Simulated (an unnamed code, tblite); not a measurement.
Removing and adding an electron: MnCl tetrapyrazinoporphyrazine (C₂₄H₈ClMnN₁₆). Charge 0, multiplicity 5. Geometry: PBE-D4/def2-SVP. The unnamed code, gas phase; energy differences of separate SCF runs; the oxidised species was run as a sextet alone; the reduced species was run as a quartet alone.

```xyz
50

C     0.010    5.326   -3.637
C    -0.650    5.903   -2.516
N    -0.941    5.218   -1.402
C    -0.540    3.941   -1.449
C     0.116    3.369   -2.562
N     0.402    4.046   -3.681
C     0.381    1.969   -2.223
N     0.986    1.126   -3.039
C     1.211   -0.140   -2.734
N     0.886   -0.807   -1.565
C     1.300   -2.125   -1.660
N     1.175   -3.085   -0.762
C     0.598   -2.904    0.413
N     0.048   -1.741    0.924
C    -0.451   -1.989    2.192
N    -1.051   -1.144    3.011
C    -1.276    0.121    2.706
N    -0.944    0.790    1.540
C    -1.365    2.106    1.632
N    -1.239    3.066    0.733
C    -0.668    2.884   -0.444
N    -0.107    1.724   -0.950
C    -2.011    2.299    2.932
N    -2.571    3.399    3.452
C    -3.068    3.205    4.681
C    -3.011    1.955    5.358
N    -2.456    0.856    4.829
C    -1.955    1.058    3.604
C    -0.213   -3.397    2.519
N    -0.527   -4.082    3.626
C    -0.148   -5.366    3.575
C     0.512   -5.942    2.455
N     0.817   -5.253    1.346
C     0.443   -3.969    1.406
C     1.925   -2.324   -2.970
N     2.461   -3.430   -3.501
C     2.947   -3.239   -4.735
C     2.891   -1.989   -5.411
N     2.346   -0.887   -4.878
C     1.869   -1.082   -3.642
H     0.217    5.947   -4.527
H    -0.949    6.965   -2.546
H    -3.543    4.071    5.174
H    -3.442    1.863    6.371
H    -0.372   -5.992    4.457
H     0.795   -7.009    2.477
H     3.408   -4.109   -5.235
H     3.309   -1.900   -6.430
Mn    0.219    0.062    0.097
Cl    2.229    0.634    0.987
```

The xTB rows come from tblite. B3LYP takes the VWN-RPA correlation. Single mean-field runs in def2-SVP are fitted with def2-universal-jkfit.

**Question.** Estimate orbital energies and vertical ionisation energies and electron affinities at: GFN1-xTB; GFN2-xTB; r2SCAN-D4/def2-SVP; B3LYP-D4/def2-SVP; PBE0-D4/def2-SVP.

**Answer.** 
```csv
level,−HOMO (eV),vertical IE (eV),−LUMO (eV),vertical EA (eV),HOMO–LUMO gap (eV),IE − EA (eV),remarks
GFN1-xTB,–,12.85,–,9.50,–,3.35,–
GFN2-xTB,–,11.89,–,8.84,–,3.05,–
r2SCAN-D4/def2-SVP,6.08,7.53,4.58,–,1.50,–,lower spin may lie lower (+1 sextet)
B3LYP-D4/def2-SVP,6.26,7.45,4.07,–,2.19,–,–
PBE0-D4/def2-SVP,6.46,7.49,4.05,–,2.40,–,–
```

Run but left out: LDA (SPW92)/def2-SVP, PBE-D4/def2-SVP, BLYP-D4/def2-SVP (charge +1 sextet: an occupied level 0.03 to 0.04 eV above an empty one); LDA (SPW92)/def2-SVP, PBE-D4/def2-SVP, BLYP-D4/def2-SVP, r2SCAN-D4/def2-SVP, B3LYP-D4/def2-SVP, PBE0-D4/def2-SVP (charge -1 quartet: ⟨S²⟩ 4.44 to 4.72, where a pure state has 3.75).   HOMO and LUMO are the levels of the spin that leaves or enters (xTB has no such levels and no spin-polarisation term). Other spin states of the ions may lie lower, which would lower the ionisation energy or raise the affinity. Raw xTB energy differences between charge states are shifted by several eV; the methods need an empirical correction for them.

Wall time of the runs with 50 atoms in the input: B3LYP-D4/def2-SVP single point in the unnamed code (2 runs), 9.5 to 14 s each on one NVIDIA H100 GPU, with 2 threads; r2SCAN-D4/def2-SVP single point in the unnamed code (2 runs), 13 to 18 s each on one NVIDIA H100 GPU, with 2 threads; PBE0-D4/def2-SVP single point in the unnamed code (2 runs), 12 to 20 s each on one NVIDIA H100 GPU, with 2 threads. They ran on 2 threads of AMD EPYC 7R13, plus one NVIDIA H100 GPU. Each time covers all that its run computed. The hosts and some GPUs were shared, so the times are rough. The unnamed code was a development build.
